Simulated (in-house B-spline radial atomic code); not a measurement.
Response of Db⁵⁺ as one setting changes: the share of exact exchange in a PBE hybrid. A dash marks a strongly mixed or unbound state. Computed with a B-spline radial code for spherical atoms: linear response of the closed shell [Rn] 5f14 with the functional's adiabatic kernel; scalar-relativistic (spin-free one-electron X2C), finite nucleus, no spin-orbit coupling, no double excitations, S, P, D and F terms only; shells from n = 4 respond. Only terms of natural parity with L up to 3 were computed.

Spin-orbit coupling is strong here, so these LS terms don't match observed levels.

```
share of exact exchange in a PBE hybrid  lowest 1P (eV)  lowest 3P, Tamm-Dancoff (eV)  minus highest occupied level (eV)  α (bohr³)
                                      0  5f → 6d 28.751                5f → 6d 26.211                              76.41      3.587
                                    0.1  5f → 6d 28.966                5f → 6d 26.382                              77.65      3.576
                                    0.2  5f → 6d 29.177                5f → 6d 26.551                              78.89      3.566
                                    0.3  5f → 6d 29.386                5f → 6d 26.719                              80.15      3.556
                                    0.4  5f → 6d 29.591                5f → 6d 26.885                              81.40      3.546
                                    0.5               ?                             ?                                  ?          ?
                                    0.6  5f → 6d 29.991                5f → 6d 27.212                              83.94      3.527
                                    0.7               ?                             ?                                  ?          ?
                                    0.8   5f → 6d 30.38                5f → 6d 27.533                              86.49      3.508
                                    0.9   5f → 6d 30.57                5f → 6d 27.692                              87.78        3.5
                                      1   5f → 6d 30.75                5f → 6d 27.849                              89.07      3.491
```

(1) What belongs in the row for 0.7?

(2) What belongs in the row for 0.5?

Answers

(1) lowest 1P (eV): 5f → 6d 30.19; lowest 3P, Tamm-Dancoff (eV): 5f → 6d 27.373; minus highest occupied level (eV): 85.21; α (bohr³): 3.517.

(2) lowest 1P (eV): 5f → 6d 29.792; lowest 3P, Tamm-Dancoff (eV): 5f → 6d 27.049; minus highest occupied level (eV): 82.67; α (bohr³): 3.536.

Run times: 11 timed runs behind this needed 7.6 to 10 s of wall time each (median 8.9 s), on one thread of Intel Xeon Platinum 8259CL (Skylake/Cascade Lake). The hosts were shared, so the times are rough.
